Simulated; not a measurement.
Reactions of `CC[O][GaH2]`.

Computed with an electronic-structure code on PBE0-D4/def2-TZVP structures; ΔE is electronic, products minus reactants. CBS: MP2 limit from def2 TZ/QZ plus the TZ coupled-cluster correction, frozen cores. This one scheme is used for every species. Functionals use def2-TZVPP. No spin–orbit coupling; open shells (•) take unrestricted orbitals. def2 core potentials past Kr. For Ga, Hf outer-core shells are correlated without core-valence functions, which leaves a few kJ/mol of doubt a bond. Scalar relativity is left out up to krypton. Each species was taken in one conformer, which may not be the lowest. Close contacts that the SMILES don't draw, and that count in the energies: Ga···O 2.21 Å in `OC[CH2][GaH2]`.

| reaction | CCSD(T)/CBS(def2) (eV) |
| --- | --- |
| `CC[O][GaH2]` + `[OH][Hf]([F])([SH])[Cl]` → `C[S][Hf]([OH])([F])[Cl]` + `C[O][GaH2]` | ? |
| `CC[O][GaH2]` + `C=N` → `C=[N][GaH2]` + `CCO` | 0.36 |
| `CC[O][GaH2]` + `C=C(O)Cl` → `C=C(Cl)OCC` + `[OH][GaH2]` | -0.24 |
| `CC[O][GaH2]` → `[GaH2]`• + `CC[O]`• | 4.50 |
| `CC[O][GaH2]` → `[GaH3]` + `CC=O` | 1.58 |
| `CC[O][GaH2]` + `[Cl][Zn][Cl]` → `[Cl][GaH2]` + `CC[O][Zn][Cl]` | 0.37 |
| `CC[O][GaH2]` + `CCN` → `CC[NH][GaH2]` + `CCO` | 0.03 |
| `CC[O][GaH2]` → `[OH][GaH2]` + `C=C` | 0.57 |
| `CC[O][GaH2]` → `OC[CH2][GaH2]` | ? |
| `CC[O][GaH2]` + `OBB[SiH3]` → `[SiH3][BH][GaH2]` + `CCOBO` | ? |

Fill in the missing values. (Estimate.)

Computed: `CC[O][GaH2]` + `[OH][Hf]([F])([SH])[Cl]` → `C[S][Hf]([OH])([F])[Cl]` + `C[O][GaH2]`: +0.32 eV; `CC[O][GaH2]` → `OC[CH2][GaH2]`: +0.51 eV; `CC[O][GaH2]` + `OBB[SiH3]` → `[SiH3][BH][GaH2]` + `CCOBO`: -0.96 eV.

Largest T1 diagnostic: 0.018, for `CC[O]`•.

Wall times of runs on species here (3 to 13 atoms): PBE0-D4/def2-TZVPP single point (24 runs), 0.5 to 12 s each on 2 to 4 threads, plus one NVIDIA H100 GPU for 2 of the runs; PBE0-D4/def2-TZVP vibrational analysis (20 runs), 5.5 s to 5.7 min each on 2 to 4 threads. They ran on various AMD EPYC, Arm Neoverse and Intel Xeon processors (where recorded). Some hosts and some GPUs were shared with other jobs. The program was a development build.
